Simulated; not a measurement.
Results at the PBE0-D4/def2-TZVP geometry: HOMO–LUMO gap (PBE0/def2-TZVPP) 5.86 eV; HOMO energy (B3LYP/def2-TZVPP) -6.26 eV; HOMO energy (ωB97M-V/def2-TZVPP) -8.55 eV.

Each molecule was computed in one conformer, which needn't be the lowest.

(1) Which molecule gave them?
A. `CC1=CC1C`
B. `C=C/C=C/C`
C. `NB1C=N1`
D. `C=C=C(C)C`

## Answers

(1) B. The others give `NB1C=N1`: 6.37, -6.66, -9.19; `CC1=CC1C`: 7.32, -6.60, -9.03; `C=C=C(C)C`: 7.46, -6.67, -9.06.

B3LYP here is the variant with VWN-RPA as its local correlation; programs differ in this.

Wall-clock times of runs on species here: PBE0-D4/def2-TZVP vibrational analysis (3 runs), 56 s to 2.8 min each. They ran on 2 to 4 threads of Arm Neoverse V1 (where recorded). Some shared hosts; development build.
